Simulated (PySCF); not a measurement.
# MBr for M along the alkali metals

CCSD(T) with triple-zeta basis sets in PySCF, for the lowest determinant that a PBE0 search found; no spin–orbit coupling. De refers to high-spin ground-configuration atoms.

| M | basis | reference, frozen orbitals | state (unpaired electrons) | Re (Å) | ωe (cm⁻¹) | De (eV) |
| --- | --- | --- | --- | --- | --- | --- |
| Li | x2c-TZVPPall | RHF, 9 | singlet (closed shell) | 2.182 | 562 | 4.20 |
| Na | def2-TZVPP | RHF, 10 | singlet (closed shell) | 2.514 | 295 | 3.70 |
| K | def2-TZVPP | RHF, 14 | singlet (closed shell) | 2.877 | 216 | 3.82 |
| Rb | x2c-TZVPPall | RHF, 18 | singlet (closed shell) | 2.946 | 171 | 3.87 |
| Cs | def2-TZVPP | RHF, 9 | singlet (closed shell) | 3.134 | 143 | 3.91 |
| Fr | cc-pVTZ-X2C/cc-pVTZ-DK | RHF, 43 | singlet (closed shell) | 3.155 | 135 | 3.82 |

The shortest bond is that of LiBr (2.182 Å), the longest that of FrBr (3.155 Å).

The rows differ in basis set, which adds steps of its own.

Down a group the atoms grow and get heavier, so bonds lengthen and wavenumbers fall; this series shows no clear exception.

Correlated steps freeze the inner cores (9 to 43 orbitals); shallow outer-core shells are correlated. These are scalar-relativistic numbers at best; spin–orbit coupling would shift them, the dissociation energy most. Where the molecule has an RHF reference, its open-shell atoms are computed with UHF.
